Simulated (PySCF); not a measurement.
PySCF input (MN15/def2-TZVPD):

```python
from pyscf import gto, scf, dft

mol = gto.M(
    atom='''
    Bi    0.02496191    0.00900550    0.44328029
    Cl    0.93441569   -1.52941726   -1.10755109
    Cl   -1.05628854    1.48544922   -1.05669976
    ''',
    basis='def2-tzvpd',
    ecp='def2-tzvp',
    charge=1,
    spin=0,
    verbose=4,
)

mf = dft.RKS(mol, xc='mn15').density_fit(auxbasis='def2-universal-jkfit')
mf.grids.level = 4
mf.conv_tol = 1e-9
mf.max_cycle = 100
mf.max_memory = 1500
mf.kernel()
if not mf.converged:
    mf = mf.newton()
    mf.kernel(mf.make_rdm1())
mf.analyze()
```

Output:

```
ECP def2-tzvp not found for  Cl
PySCF version 2.14.0

[INPUT] verbose = 4
[INPUT] num. atoms = 3
[INPUT] num. electrons = 56
[INPUT] charge = 1
[INPUT] spin (= nelec alpha-beta = 2S) = 0
[INPUT] symmetry False subgroup None
[INPUT] Mole.unit = angstrom
[INPUT] Symbol           X                Y                Z      unit          X                Y                Z       unit  Magmom
[INPUT]  1 Bi     0.024961910000   0.009005500000   0.443280290000 AA    0.047171173446   0.017017928615   0.837678344518 Bohr   0.0
[INPUT]  2 Cl     0.934415690000  -1.529417260000  -1.107551090000 AA    1.765789740596  -2.890179751583  -2.092968229064 Bohr   0.0
[INPUT]  3 Cl    -1.056288540000   1.485449220000  -1.056699760000 AA   -1.996096049117   2.807092197749  -1.996873142294 Bohr   0.0

nuclear repulsion = 217.21261951476
number of shells = 50
number of NR pGTOs = 241
number of NR cGTOs = 148
basis = def2-tzvpd
ecp = def2-tzvp

******** <class 'pyscf.df.df_jk.DFRKS'> ********
method = DFRKS
initial guess = minao
damping factor = 0
level_shift factor = 0
DIIS = <class 'pyscf.scf.diis.CDIIS'>
diis_start_cycle = 1
diis_space = 8
diis_damp = 0
SCF conv_tol = 1e-09
SCF conv_tol_grad = None
SCF max_cycles = 100
direct_scf = False
XC library pyscf.dft.libxc version 7.1.2
    S. Lehtola, C. Steigemann, M. J. T. Oliveira, and M. A. L. Marques,  SoftwareX 7, 1–5 (2018)
XC functionals = mn15
    H. S. Yu, X. He, S. L. Li, and D. G. Truhlar,  Chem. Sci. 7, 5032–5051 (2016)
    H. S. Yu, X. He, S. L. Li, and D. G. Truhlar,  Chem. Sci. 7, 5032–5051 (2016)
radial grids:
    Treutler-Ahlrichs [JCP 102, 346 (1995); DOI:10.1063/1.469408] (M4) radial grids

becke partition: Becke, JCP 88, 2547 (1988); DOI:10.1063/1.454033
pruning grids: <function nwchem_prune>
grids dens level: 4
symmetrized grids: False
atomic radii adjust function: <function treutler_atomic_radii_adjust>
small_rho_cutoff = 0
Set gradient conv threshold to 3.16228e-05
Initial guess from minao.
tot grids = 91296
******** <class 'pyscf.df.df.DF'> ********
auxbasis = def2-universal-jkfit
init E= -1100.29922055293
  HOMO = -0.694378286233106  LUMO = -0.650686523176786  gap/eV = 1.18891
cycle= 1 E= -1132.84915605742  delta_E= -32.5  |g|= 2.58  |ddm|= 11.4
  HOMO = -0.363733072833327  LUMO = -0.146039849568468  gap/eV = 5.92373
cycle= 2 E= -1132.4066124689  delta_E= 0.443  |g|= 3.08  |ddm|= 7.16
  HOMO = -0.536744033482259  LUMO = -0.334021072921374  gap/eV = 5.51637
[...]
cycle= 12 E= -1134.21956958613  delta_E= -3.34e-11  |g|= 6.46e-06  |ddm|= 2.11e-05
  HOMO = -0.56428042148618  LUMO = -0.35901746684651  gap/eV = 5.58549
Extra cycle  E= -1134.21956958611  delta_E= 1.8e-11  |g|= 9.54e-06  |ddm|= 1.51e-05
converged SCF energy = -1134.21956958611
**** SCF Summaries ****
Total Energy =                       -1134.219569586110993
Nuclear Repulsion Energy =             217.212619514760490
One-electron Energy =                -2064.629233040774125
Two-electron Energy =                  713.197043939902642
Two-electron Coulomb Energy =          786.004919784629351
DFT Exchange-Correlation Energy =      -72.807875844726652
HOMO-LUMO gap [eV] =                     5.585489494305818
**** MO energy ****
MO #1   energy= -100.559025098901  occ= 2
MO #2   energy= -100.559006370064  occ= 2
MO #3   energy= -9.38038457079893  occ= 2
MO #4   energy= -9.38036687323115  occ= 2
MO #5   energy= -7.39798565283989  occ= 2
MO #6   energy= -7.39796402036338  occ= 2
MO #7   energy= -7.39237603559767  occ= 2
MO #8   energy= -7.39235951367116  occ= 2
MO #9   energy= -7.38856630401941  occ= 2
MO #10  energy= -7.38854903565086  occ= 2
MO #11  energy= -6.1708053228552   occ= 2
MO #12  energy= -3.95937243600202  occ= 2
MO #13  energy= -3.95023724474884  occ= 2
MO #14  energy= -3.94902220460046  occ= 2
MO #15  energy= -1.40424197437344  occ= 2
MO #16  energy= -1.39979136673028  occ= 2
MO #17  energy= -1.39873245125846  occ= 2
MO #18  energy= -1.39795612251982  occ= 2
MO #19  energy= -1.39148408667964  occ= 2
MO #20  energy= -1.08641640544061  occ= 2
MO #21  energy= -1.0429798839272   occ= 2
MO #22  energy= -0.889787431815208 occ= 2
MO #23  energy= -0.63702397350198  occ= 2
MO #24  energy= -0.615360656717017 occ= 2
MO #25  energy= -0.59931273440454  occ= 2
MO #26  energy= -0.570249619877914 occ= 2
MO #27  energy= -0.566561292585383 occ= 2
MO #28  energy= -0.56428042148618  occ= 2
MO #29  energy= -0.35901746684651  occ= 0
MO #30  energy= -0.257646857921694 occ= 0
MO #31  energy= -0.249855993898809 occ= 0
MO #32  energy= -0.119371019167658 occ= 0
MO #33  energy= -0.0595603892248007 occ= 0
MO #34  energy= -0.0524189193694609 occ= 0
MO #35  energy= -0.0471660662001863 occ= 0
MO #36  energy= -0.046115081630782 occ= 0
MO #37  energy= -0.0452424054680086 occ= 0
MO #38  energy= -0.0424689993333723 occ= 0
MO #39  energy= -0.0294803007237227 occ= 0
MO #40  energy= -0.0220046404614091 occ= 0
MO #41  energy= -0.00538076254739733 occ= 0
MO #42  energy= -2.77042892480456e-05 occ= 0
MO #43  energy= 0.0173992173246154 occ= 0
MO #44  energy= 0.022589779712266  occ= 0
MO #45  energy= 0.0368860487872097 occ= 0
MO #46  energy= 0.0396248069141102 occ= 0
MO #47  energy= 0.0576299740028983 occ= 0
MO #48  energy= 0.0624472266219708 occ= 0
MO #49  energy= 0.0804212588812879 occ= 0
MO #50  energy= 0.0965372459753147 occ= 0
MO #51  energy= 0.0982868602649783 occ= 0
MO #52  energy= 0.106785216390726  occ= 0
MO #53  energy= 0.118053232032571  occ= 0
MO #54  energy= 0.119004034035095  occ= 0
MO #55  energy= 0.12081148699301   occ= 0
MO #56  energy= 0.147288286603959  occ= 0
MO #57  energy= 0.164109677481938  occ= 0
MO #58  energy= 0.213993143065609  occ= 0
MO #59  energy= 0.215766614154395  occ= 0
MO #60  energy= 0.224345913021515  occ= 0
MO #61  energy= 0.226979456174095  occ= 0
MO #62  energy= 0.261997014978104  occ= 0
MO #63  energy= 0.270160177609531  occ= 0
MO #64  energy= 0.273668486385316  occ= 0
MO #65  energy= 0.325616526122204  occ= 0
MO #66  energy= 0.335890944201202  occ= 0
MO #67  energy= 0.353213189457108  occ= 0
MO #68  energy= 0.357523817367933  occ= 0
MO #69  energy= 0.387683172461994  occ= 0
MO #70  energy= 0.393228443129915  occ= 0
MO #71  energy= 0.428525112398029  occ= 0
MO #72  energy= 0.446705525105219  occ= 0
MO #73  energy= 0.450572677589301  occ= 0
MO #74  energy= 0.454055978096914  occ= 0
MO #75  energy= 0.454269223029101  occ= 0
MO #76  energy= 0.454474381547038  occ= 0
MO #77  energy= 0.489913328976779  occ= 0
MO #78  energy= 0.491612880974683  occ= 0
MO #79  energy= 0.515820035981195  occ= 0
MO #80  energy= 0.552994249867277  occ= 0
MO #81  energy= 0.559542490255789  occ= 0
MO #82  energy= 0.563251261222108  occ= 0
MO #83  energy= 0.603302978601651  occ= 0
MO #84  energy= 0.61611770798119   occ= 0
MO #85  energy= 0.640237132974321  occ= 0
MO #86  energy= 0.694270599030012  occ= 0
MO #87  energy= 0.707199802903958  occ= 0
MO #88  energy= 0.707390637865384  occ= 0
MO #89  energy= 0.75275254542341   occ= 0
MO #90  energy= 0.783615853670106  occ= 0
MO #91  energy= 1.0090465807799    occ= 0
MO #92  energy= 1.01268724266899   occ= 0
MO #93  energy= 1.02487261582748   occ= 0
MO #94  energy= 1.03733302805108   occ= 0
MO #95  energy= 1.06087839525325   occ= 0
MO #96  energy= 1.16798008792849   occ= 0
MO #97  energy= 1.16987389109587   occ= 0
MO #98  energy= 1.6717575578713    occ= 0
MO #99  energy= 1.68717669860066   occ= 0
MO #100 energy= 1.69608832851406   occ= 0
MO #101 energy= 1.71174697993192   occ= 0
MO #102 energy= 1.72454783984315   occ= 0
MO #103 energy= 1.7285590114903    occ= 0
MO #104 energy= 1.73204414547194   occ= 0
MO #105 energy= 1.73244167351221   occ= 0
MO #106 energy= 1.75179829539334   occ= 0
MO #107 energy= 1.75498566365003   occ= 0
[...]
```
